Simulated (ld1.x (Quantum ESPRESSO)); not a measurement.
# Which change was made? (Po, TM)

ld1.x (Quantum ESPRESSO) 7.5 input, shortened:

```
&input
   title='Po', zed=84., rel=2, dft='PBESOL', iswitch=3,
   config='[Xe] 4f14 5d10 6s2 6p3 6d-2', rel_dist='average'
 /
 &inputp
   pseudotype=2, tm=.true., lloc=-1, rcloc=1.60,
   nlcc=.true., rcore=1.40
 /
3
6S  1  0   2.00   0.00  1.70  1.70  0.0
6P  2  1   3.00   0.00  1.75  1.75  0.0
6D  3  2  -2.00   0.35  1.65  1.65  0.0
 &test
   configts(1)='6s2 6p3'
 /
```

Open shells are filled in proportion to 2j + 1 (rel_dist='average').

Cutoffs, loose and tight: the cutoffs (Ry, on a coarse ladder) from which the occupation-weighted sum of valence levels, in a spherical-Bessel basis at the reference potential, stays within 10 and 1 mRy of its value at 400 Ry. They do not see the model core or the augmentation charge, which bear on the density cutoff. Test errors are all-electron minus pseudo excitation energies from the reference, over the configurations 6s2 6p4; 6s2 6p2; 6s2 6p1; 6s0 6p6; 6s1 6p5; 6s1 6p4; 6s2 6p3.5; variants that change the core or the reference have their own tests. The largest error is taken over the tests solved by every variant that gives reliable tests at all, those not shown here included: 6s0 6p6; 6s1 6p4; 6s1 6p5; 6s2 6p2.

The base gives: outcome: generated; cutoff, loose: 40 Ry; cutoff, tight: 90 Ry; bound ghosts: s, d3/2, d5/2, p3/2, p1/2; largest test error (meV): -54.

(1) After one change the result is: outcome: generated; cutoff, loose: 40 Ry; cutoff, tight: 90 Ry; bound ghosts: s, d, p; largest test error (meV): -156. Which change was it?
A. wave 6p (bound): rc 1.75 bohr becomes 6p (bound): rc 1.94 bohr
B. wave 6d channel at 0.35 Ry: rc 1.65 bohr becomes 6d channel at 0.35 Ry: rc 1.30 bohr
C. scalar-relativistic

## Answers

(1) C. The others give: wave 6p (bound): rc 1.75 bohr becomes 6p (bound): rc 1.94 bohr → outcome: generated; cutoff, loose: 30 Ry; cutoff, tight: 60 Ry; bound ghosts: s, d3/2, d5/2, p3/2, p1/2; largest test error (meV): -69 | wave 6d channel at 0.35 Ry: rc 1.65 bohr becomes 6d channel at 0.35 Ry: rc 1.30 bohr → outcome: generated; cutoff, loose: 40 Ry; cutoff, tight: 90 Ry; bound ghosts: s, d5/2, d3/2, p3/2, p1/2; largest test error (meV): -54.

Cost: 4 timed runs behind this needed 2.1 to 2.5 s of wall time each, on one thread (processor not recorded).
